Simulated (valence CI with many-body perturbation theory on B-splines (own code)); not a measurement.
The numbers below are computed, except where a source is named.
Th58+: what the settings do

Level of theory: configuration interaction combined with many-body perturbation theory (CI+MBPT): four valence electrons over a frozen Dirac-Fock core [Ar] 3d10, radial functions for each j: 6 s, 6 p, 5 d, 3 f, 1 g, with the one-electron correlation potential Σ1 (screened to all orders), the two-electron term Σ2, the three-electron term Σ3, Breit, model QED; selected single and double excitations, second order for the rest, scaled by the run's own slope (own B-spline code, finite nucleus).

No measured spectrum was set against this ion. As an estimate, large intervals hold to a few tenths of a per cent, small ones and those within an open d or f shell to about a per cent.

The reference run has the lowest level (4s^2 4p1/2^2) J=0 and an ionisation energy of 3944.63 eV. Its largest variational space holds 9417 state functions.

Levels are named by their leading jj configuration (3d3/2^4 stands for four electrons in 3d with j = 3/2), which in mixed levels can hold well under half, so a name can repeat and another be missing.

Changed runs:
A. Davidson tolerance 2e-05 → 0.001; hole-hole ladder in Σ2 on → off
B. Breit term on → off
C. Davidson tolerance 2e-05 → 0.001
D. Davidson tolerance 2e-05 → 0.03 (bad on purpose)

Excitation energies of the reference run in cm⁻¹, and shifts in cm⁻¹:

```
                 Level  Reference       A       B  C     D
(4s^2 4p1/2 4p3/2) J=1    2180910    -101  +24502  0     0
(4s^2 4p1/2 4p3/2) J=2    2226190     -65  +25295  0     0
(4s 4p1/2^2 4p3/2) J=2    3315220     -87   +6382  0     0
(4s 4p1/2^2 4p3/2) J=1    3469990     -11   +6608  0     0
(4s^2 4p1/2 4d3/2) J=2    3879470    -115  +29241  0     0
(4s^2 4p1/2 4d3/2) J=1    4083910     -16  +27578  0  +0.3
(4s^2 4p1/2 4d5/2) J=2    4442240    -103  +36650  0     0
    (4s^2 4p3/2^2) J=2    4442260    -118  +48979  0     0
(4s^2 4p1/2 4d5/2) J=3    4452790     -85  +38166  0  +0.1
    (4s^2 4p3/2^2) J=0    4540380     -19  +48018  0     0
(4s 4p1/2^2 4d3/2) J=1    5026800     -90   +9087  0     0
(4s 4p1/2^2 4d3/2) J=2    5069030     -66   +9925  0     0
Ionisation energy (eV)    3944.63  -0.039   +6.40  0     0
```

No effect on these energies: C.

Cost: 4 timed runs behind this took 22 s of wall time each, on one thread of Arm Neoverse V2. The hosts were shared with other jobs, which can slow a run.
